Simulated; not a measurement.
Trial structure: HfH2Cl2, start shape: square pyramidal with the centre at the apex.

```xyz
5

Hf    -0.1292    -0.1292     0.8195
Cl     2.3905    -0.1292    -0.3555
Cl    -0.1292     2.3905    -0.3555
H     -2.0030    -0.1292    -0.0543
H     -0.1292    -2.0030    -0.0543
```
Charge 0, spin multiplicity 1.

**Question.** Does this structure survive relaxation with B3LYP (VWN5)/def2-TZVP with def2 ECPs, restricted as run, and what comes out?

**Answer.** After 8 energy evaluations the energy has fallen by 220.0 kJ/mol and the intended bonds are there, in a shape that is four-coordinate with largest angles of 141° and 141°. The end point (Cs): first-order saddle, 536i cm⁻¹. The lowest imaginary mode moves mainly H4, H5. The symmetry of the start probably held the run here.
Displaced along the imaginary mode, the structure relaxes by a further 198.4 kJ/mol and now the bonds are those of the previous point, in a shape that is tetrahedral (now against before: sorted bond angles differing by up to 35°). The end point (C2v): minimum.

Final geometry:
```xyz
5

Hf    -0.0465    -0.0243    -0.0005
Cl     2.1040    -0.4911     0.7916
Cl    -0.4517     2.1491    -0.7634
H     -1.2442    -0.3899     1.3468
H     -0.4152    -1.1903    -1.3745
```

Spin–orbit coupling is left out, which matters for heavy atoms. Bonds are judged by distance (1.2 times the sum of covalent radii, 1.32 for bridging hydrogen, 1.5 where pieces are held stiffly; atoms across a flat four-ring of two O, N, S or halogen bridges, and doubly bridged s-block atoms, are not joined).
